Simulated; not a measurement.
The same molecule with X = O, S, Se. PBE0-D4/def2-TZVP geometries, multiplicity 1.

Scalar relativity is left out up to krypton.

| X | molecule | mean X–C bond length / Å | HOMO–LUMO gap (ωB97M-V/def2-TZVPP) / eV | HOMO energy (B3LYP/def2-TZVPP) / eV | HOMO energy (PBE/def2-TZVPP) / eV |
| --- | --- | --- | --- | --- | --- |
| O | `C1COC1` | 1.434 | 12.38 | -6.91 | -5.55 |
| S | `C1CSC1` | 1.830 | 10.63 | -6.04 | -5.04 |

Problem. Give the row for X = Se, `C1C[Se]C1`. (Estimate.)

Solution. The program gave:
```csv
X,molecule,mean X–C bond length / Å,HOMO–LUMO gap (ωB97M-V/def2-TZVPP) / eV,HOMO energy (B3LYP/def2-TZVPP) / eV,HOMO energy (PBE/def2-TZVPP) / eV
Se,`C1C[Se]C1`,1.976,9.73,-5.82,-4.90
```

From O to Se the mean X–C bond length rises at each step, by 0.542 Å in all; the HOMO–LUMO gap (ωB97M-V/def2-TZVPP) falls at each step, by 2.65 eV in all; the HOMO energy (B3LYP/def2-TZVPP) rises at each step, by 1.09 eV in all; the HOMO energy (PBE/def2-TZVPP) rises at each step, by 0.65 eV in all. Bonds lengthen as the atom grows down the group.

B3LYP here is the variant with VWN-RPA as its local correlation; programs differ in this.

Spin–orbit coupling is left out; it splits and shifts lone-pair levels of the heavy atoms by tenths of an eV.

Positive LUMOs are unbound, so they and the gaps depend on the basis.

Wall times of runs on species here (10 atoms): PBE0-D4/def2-TZVPP single point (3 runs), 1.4 to 2.8 s each; B97M-V/def2-TZVPP single point (2 runs), 6 to 6.5 s each; PBE0-D4/def2-TZVP relaxation (3 runs), 7.5 to 51 s each; PBE0-D4/def2-TZVP vibrational analysis (2 runs), 51 to 60 s each. They ran on 4 threads of Arm Neoverse V1 or Arm Neoverse V2. The hosts were shared, so the times are rough. The program was a development build.
